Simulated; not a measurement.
Reactions of CH$_{6}$O$_{3}$Si, SMILES `OC(O)O[SiH3]`.

Gas-phase electronic energies from the program, PBE0-D4/def2-TZVP geometries. CCSD(T)/CBS adds triple-zeta CCSD(T) − MP2 to the extrapolated MP2 energy (def2 sets, frozen cores). This one scheme is used for every species, atoms too. Double bonds are as drawn, so ΔE can hold a change between cis and trans. DFT in def2-TZVPP. No spin–orbit coupling; open shells (•) take unrestricted orbitals. Spin–orbit coupling would lower the free atoms: a little for C, O, Si. For Ge, Mg outer-core shells are correlated without core-valence functions, so the limit isn't a true one: a few kJ/mol of doubt a bond, and 10 to 20 or more in all where bonds break to atoms. Scalar relativity is left out up to krypton. One conformer a species, not always the lowest.

```tsv
reaction	r2SCAN-D4 (kJ/mol)	ωB97M-V (kJ/mol)	B2PLYP (kJ/mol)	CCSD(T)/CBS(def2) (kJ/mol)
`OC(O)O[SiH3]` + `N[SiH2][S][GeH3]` → `N[SiH2]S[SiH3]` + `OC(O)[O][GeH3]`	45	47	48	48
`OC(O)O[SiH3]` + H–F → `OC(O)F` + `O[SiH3]`	-8	-5	-8	3
`OC(O)O[SiH3]` → `OCO[SiH2]O`	-134	-135	-140	-141
`OC(O)O[SiH3]` + `B/C=C/O` → `B/C=C/O[SiH3]` + `OC(O)O`	17	16	13	13
`OC(O)O[SiH3]` → `OC(O)O` + `[SiH2]`	339	317	319	321
`OC(O)O[SiH3]` + `[OH][MgH]` → `[MgH][O][SiH3]` + `OC(O)O`	-36	-34	-38	-37
`OC(O)O[SiH3]` + `OB(Cl)Cl` → `[SiH3]OB(Cl)Cl` + `OC(O)O`	-1	-1	-2	-3
`OC(O)O[SiH3]` + `N[SiH3]` → `OC(O)N[SiH3]` + `O[SiH3]`	8	7	6	4
`OC(O)O[SiH3]` → C• + 6 H• + 3 O• + Si•	4027	4039	3973	4039
`OC(O)O[SiH3]` + H₂ → `OCO[SiH3]` + H₂O	-26	-30	-38	-39
```

Largest T1 diagnostic: 0.014, for `[SiH2]`.

Wall-clock times of runs on species here (2 to 12 atoms): PBE0-D4/def2-TZVPP single point (21 runs), 0.05 to 11 s each on 2 to 4 threads; CCSD(T)/def2-TZVPP single point (21 runs), 0.1 s to 6.8 min each on 2 to 4 threads, plus one NVIDIA H100 GPU for 2 of the runs. They ran on various AMD EPYC and Arm Neoverse processors (where recorded). Some hosts and some GPUs were shared with other jobs. The program was a development build.
